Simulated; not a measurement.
The numbers below are computed, except where a source is named.
Isoelectronic series with 60 electrons, all held in the configuration [Xe] 4f4 6s2, which need not be the ground one along the series. Code: a radial shooting solver on a logarithmic mesh with Libxc functionals. Model: Dirac Kohn-Sham, PBE, spin-unpolarised, spherical densities, point nucleus; open shells fill j = l - 1/2 first. Total energies (hartree) and mean radii <r> (bohr) (* marks an orbital that is empty in some or all of the ions):

| ion | E (hartree) | 4f7/2* | 4f5/2 | 6s1/2 | 5p3/2 |
|---|---|---|---|---|---|
| Nd | -9629.9089 | 1.151 | 1.124 | 4.441 | 1.760 |
| Sm2+ | -10433.3107 | 0.8582 | 0.8502 | 3.232 | 1.567 |
| Gd4+ | -11274.9025 | 0.7366 | 0.7307 | 2.664 | 1.409 |
| Dy6+ | -12155.0848 | 0.6569 | 0.6519 | 2.306 | 1.284 |
| Er8+ | -13074.3978 | 0.5978 | 0.5933 | 2.051 | 1.182 |
| Yb10+ | -14033.4688 | 0.5511 | 0.5469 | 1.855 | 1.096 |
| Hf12+ | -15032.9996 | 0.5127 | 0.5087 | 1.698 | 1.024 |
| W14+ | -16073.7639 | 0.4803 | 0.4764 | 1.568 | 0.9614 |
| Os16+ | -17156.6092 | 0.4524 | 0.4486 | 1.459 | 0.9066 |
| Pt18+ | -18282.4614 | 0.4281 | 0.4242 | 1.365 | 0.8581 |
| Hg20+ | -19452.3313 | 0.4065 | 0.4027 | 1.282 | 0.8149 |
| Pb22+ | -20667.3224 | 0.3872 | 0.3835 | 1.210 | 0.7760 |
| Po24+ | -21928.6412 | 0.3699 | 0.3661 | 1.145 | 0.7408 |
| Rn26+ | -23237.6093 | 0.3542 | 0.3504 | 1.087 | 0.7088 |
| Ra28+ | -24595.6777 | 0.3399 | 0.3361 | 1.035 | 0.6795 |
| Th30+ | -26004.4436 | 0.3268 | 0.3230 | 0.9869 | 0.6525 |
| U32+ | -27465.6719 | 0.3147 | 0.3109 | 0.9431 | 0.6277 |
| Pu34+ | -28981.3189 | 0.3036 | 0.2997 | 0.9027 | 0.6047 |
| Cm36+ | -30553.5632 | 0.2932 | 0.2893 | 0.8654 | 0.5833 |
| Cf38+ | -32184.8421 | 0.2836 | 0.2796 | 0.8307 | 0.5634 |
| Fm40+ | -33877.8964 | 0.2746 | 0.2706 | 0.7984 | 0.5448 |
| No42+ | -35635.8276 | 0.2662 | 0.2622 | 0.7681 | 0.5273 |

4f7/2 drops below 6s1/2 between Nd and Sm2+. 4f7/2 drops below 5p3/2 between Gd4+ and Dy6+. 4f5/2 drops below 6s1/2 between Nd and Sm2+. 4f5/2 drops below 5p3/2 between Gd4+ and Dy6+.

Timing: 22 timed runs behind this took 0.17 to 0.29 s of wall time each (median 0.2 s), on one thread (processor not recorded).
